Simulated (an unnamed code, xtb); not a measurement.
One start, two levels: C2H4OSi2, drawn as C=[SiH]OC#[SiH].

```xyz
9

C      0.4056     1.1833    -0.9993
O      1.3793     0.2853    -0.6640
Si     1.0337    -1.0348     0.4156
C     -0.4941    -1.2294     1.0622
Si    -0.6981     2.2025    -1.3803
H      2.0970    -1.9891     0.7625
H     -1.2827    -0.5327     0.8131
H     -0.6952    -2.0542     1.7319
H     -1.7455     3.1692    -1.7415
```
Charge 0, spin multiplicity 1.

With GFN2-xTB (xtb 6.7.1) the first stationary point (minimum) lies 42.1 kcal/mol below the start; the intended bonds are there; point group Cs.

### Question
What does PBE0/def2-TZVP, restricted as run in the unnamed code give from the same start?

### Answer
A different structure: the first stationary point (minimum) lies 71.1 kcal/mol below the start; it rearranges (lost Si5–H9; formed C1–H9, C4–Si5); point group C1.
Bond lengths (Å): C1–O2 1.326, C1–Si5 1.854, C1–H9 1.091, O2–Si3 1.680, Si3–C4 1.868, Si3–H6 1.497, C4–Si5 1.908, C4–H7 1.087, C4–H8 1.114; angles (°): O2–C1–Si5 120.9, O2–C1–H9 111.6, Si5–C1–H9 126.8, C1–O2–Si3 118.6, O2–Si3–C4 96.6, O2–Si3–H6 100.2, C4–Si3–H6 119.8, Si3–C4–Si5 109.7, Si3–C4–H7 120.9, Si3–C4–H8 92.7, Si5–C4–H7 117.1, Si5–C4–H8 104.2, H7–C4–H8 107.9, C1–Si5–C4 89.7. PBE0: Another start of this set ends 74.1 kcal/mol lower at this level (bonds 1 C–C, 2 C–H, 2 C–Si, 2 H–Si, 2 O–Si; Cs).
PBE0: The run left the plane of its flat start without a push: numerical noise or an electronic solution of lower symmetry broke it. Bonds are judged by distance (1.2 times the sum of covalent radii, 1.32 for bridging hydrogen, 1.5 where pieces are held stiffly; atoms across a flat four-ring of two O, N, S or halogen bridges, and doubly bridged s-block atoms, are not joined).
